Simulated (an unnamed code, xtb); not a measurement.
## Two isomers of C4H6BrFO

Structure a: `C[C@@]1(F)O[C@@H]1CBr`, a singlet. Structure b: `F[C@]1(Br)CCOC1`, a singlet. Both are isolated molecules in the gas phase, relaxed with B3LYP/def2-SVP; each stands in its lowest conformer found.

Q: Estimate which is lower in electronic energy at CCSD(T)/def2-SVP + ΔMP2/def2-TZVPP, and by roughly how much.

A: The CCSD(T)/def2-SVP + ΔMP2/def2-TZVPP calculation puts structure b lower, by 0.375 eV.

Level by level:

```csv
level,geometry,E(b) − E(a) (eV),departure from the last row (eV),"job, with rough time for the two"
B3LYP/def2-SVP,B3LYP/def2-SVP,−0.284,+0.091,"optimisation, 53 s"
HF/def2-SVP,B3LYP/def2-SVP,−0.367,+0.008,part of the CCSD(T) run
MP2/def2-SVP,B3LYP/def2-SVP,−0.296,+0.079,part of the CCSD(T) run
CCSD(T)/def2-SVP,B3LYP/def2-SVP,−0.324,+0.051,single point
CCSD(T)/def2-SVP + ΔMP2/def2-TZVPP,B3LYP/def2-SVP,−0.375,,"single point, 31 s"
```

As drawn, both hold the same kinds of bond in the same numbers. Structure a has 1 methyl group, b 0. Structure a has a 3-membered ring, b a 5-membered ring.

None of the levels shown reverses the order. The largest departure from CCSD(T)/def2-SVP + ΔMP2/def2-TZVPP is that of B3LYP/def2-SVP, 0.091 eV. Levels run at GFN2-xTB geometries aren't shown. The last row adds to CCSD(T) the change of the MP2 difference between the two basis sets, here −0.051 eV.

With thermal terms from frequencies at re-optimised GFN2-xTB minima (ideal gas, soft modes damped towards free rotors, one conformer each, 298.15 K, 1 atm): the zero-point term adds +0.049 eV; ΔH is −0.351 and ΔG −0.289 eV.

The correlated steps freeze 15 core orbitals; the filled d shell of Br is correlated, in a basis made for valence electrons. Codes used: unnamed code, xtb 6.7.1; the last row on 4 threads of AMD EPYC 9R45 96-Core Processor (Zen 5) on a shared host.
